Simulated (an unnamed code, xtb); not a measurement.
One start, two levels: O3Ti2, start arrangement: trapezoid, atoms in the order O-Ti-O-Ti-O.

```xyz
5

O      0.8030    -1.6672     1.2240
Ti    -0.9834    -0.5823     0.9940
O      0.6924    -0.1256    -0.1910
Ti    -1.0940     0.9592    -0.4210
O      0.5819     1.4159    -1.6060
```
Charge 0, spin multiplicity 1.

With GFN2-xTB as run in xtb the first stationary point (minimum) lies 258.6 kcal/mol below the start; the network of the start is kept, and the end is three-dimensional, 5 bonds (2 O with 1 neighbour, 1 O with 2 neighbours, 2 Ti with 3 neighbours); point group C2.

Question: What does B3LYP (VWN5)-D3(BJ)/def2-TZVP, restricted in the unnamed code give from the same start?

Answer: A different structure: the first stationary point (saddle of order 4, 662i, 260i, 258i, 231i cm⁻¹; C2v, probably held by the symmetry of the start) lies 77.1 kcal/mol below the start; after following the imaginary mode down by a further 111.0 kcal/mol, the atoms rearrange to a network that is three-dimensional, 8 bonds (1 O with 2 neighbours, 2 O with 3 neighbours, 2 Ti with 4 neighbours); point group Cs.
Bonds (Å): O1–Ti2 2.030, O1–O3 1.464, O1–Ti4 2.030, Ti2–O3 2.028, Ti2–Ti4 2.109, Ti2–O5 1.845, O3–Ti4 2.028, Ti4–O5 1.845; angles (°): Ti2–O1–O3 68.7, Ti2–O1–Ti4 62.6, O3–O1–Ti4 68.7, O1–Ti2–O3 42.3, O1–Ti2–Ti4 58.7, O1–Ti2–O5 112.6, O3–Ti2–Ti4 58.7, O3–Ti2–O5 90.8, Ti4–Ti2–O5 55.2, O1–O3–Ti2 68.9, O1–O3–Ti4 68.9, Ti2–O3–Ti4 62.7, O1–Ti4–Ti2 58.7, O1–Ti4–O3 42.3 (the first ones only). The multiplicity was held at 1; other spin states were not compared, and one may lie lower.
GFN2-xTB: The run left the plane of its flat start without a push: numerical noise or an electronic solution of lower symmetry broke it.
B3LYP (VWN5)-D3(BJ): Another start of this set ends 114.4 kcal/mol lower at this level (three-dimensional, 7 bonds (3 O with 2 neighbours, 2 Ti with 4 neighbours); D3h). Bonds are judged by distance (1.2 times the sum of covalent radii, 1.32 for bridging hydrogen, 1.5 where pieces are held stiffly; atoms across a flat four-ring of two O, N, S or halogen bridges, and doubly bridged s-block atoms, are not joined).
